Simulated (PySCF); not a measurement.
Positional isomers: benzene trifluoromethyl+silyl. Gas-phase values, no solvent. Strings in code marks are SMILES.

The LUMO from two functionals at the same geometries (B3LYP-D3(BJ)/def2-SVP), both in PySCF: PBE-D3(BJ)/def2-TZVP and M06-2X/def2-TZVP. 

```tsv
species	PBE-D3(BJ)/def2-TZVP (eV)	M06-2X/def2-TZVP (eV)
`c1(ccc([SiH3])cc1)C(F)(F)F`	-2.26	-0.62
`FC(F)(F)c1cccc([SiH3])c1`	-2.10	-0.44
`c1cccc(C(F)(F)F)c1[SiH3]`	-2.19	-0.55
```

Over these rows, drawn at random from the members with no instability flagged (it was tested for open shells, ions and some series alone), PBE minus M06-2X: mean -1.65 eV, from -1.66 eV to -1.64 eV.
